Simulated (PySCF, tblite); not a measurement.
Isomers of C4H14N2OSi2. Calculated harmonic vibrations of the isolated species, GFN2-xTB (tblite), most abundant isotopes, no scaling. The method is semi-empirical: single wavenumbers can be off by several per cent or more. Modes of hydrogen on silicon can be 10 to 20 % off. One conformer each.

Electronic energies: PBE0/pcSseg-1 single points on the GFN2-xTB geometries (PySCF, gas phase).

```csv
SMILES,"electronic energy, lowest = 0 (kJ/mol)"
CC[Si@@]1(N)COC[SiH2]N1,16.5
CO/C=C/C[Si@@H](N)[SiH2]N,180.4
C=N[SiH2][Si@H](OC)N(C)C,193.9
C/N=C/CC[Si@@H](N)O[SiH3],0.0
CC(=O)N[SiH2]CN(C)[SiH3],115.9
```

Question: How do GFN2-xTB zero-point energies change the relative energies?

Answer: 
| SMILES | ZPE (kJ/mol) | of it from modes above 1550 cm⁻¹ | electronic (kJ/mol) | with ZPE, lowest = 0 (kJ/mol) | lowest mode (cm⁻¹) | rings |
| --- | --- | --- | --- | --- | --- | --- |
| C/N=C/CC[Si@@H](N)O[SiH3] | 460.8 | 247.1 | 0.0 | 0.0 | 24 | 0 |
| CC[Si@@]1(N)COC[SiH2]N1 | 478.0 | 248.6 | 16.5 | 33.7 | 35 | 1 |
| CC(=O)N[SiH2]CN(C)[SiH3] | 456.0 | 240.3 | 115.9 | 111.1 | 27 | 0 |
| CO/C=C/C[Si@@H](N)[SiH2]N | 463.8 | 257.3 | 180.4 | 183.5 | 17 | 0 |
| C=N[SiH2][Si@H](OC)N(C)C | 464.0 | 242.4 | 193.9 | 197.1 | 15 | 0 |

The zero-point energies span 22.0 kJ/mol, from `CC(=O)N[SiH2]CN(C)[SiH3]` to `CC[Si@@]1(N)COC[SiH2]N1`. The order is unchanged.

Question: And how do the electronic energies of GFN2-xTB itself compare?

Answer: `C/N=C/CC[Si@@H](N)O[SiH3]` 0.0; `CC[Si@@]1(N)COC[SiH2]N1` 174.0; `CC(=O)N[SiH2]CN(C)[SiH3]` 111.5; `CO/C=C/C[Si@@H](N)[SiH2]N` 313.1; `C=N[SiH2][Si@H](OC)N(C)C` 162.4 kJ/mol, lowest = 0. Against the energies above, taken from the same isomer `C/N=C/CC[Si@@H](N)O[SiH3]`, the largest difference is 157.5 kJ/mol.

Wall-clock times with 23 atoms in the input: PBE0/pcSseg-1 NMR shielding in PySCF (5 runs), 52 to 93 s each. They ran on one thread of various Arm Neoverse and Intel Xeon processors. The times give a sense of scale. The hosts were shared, so the times are rough.
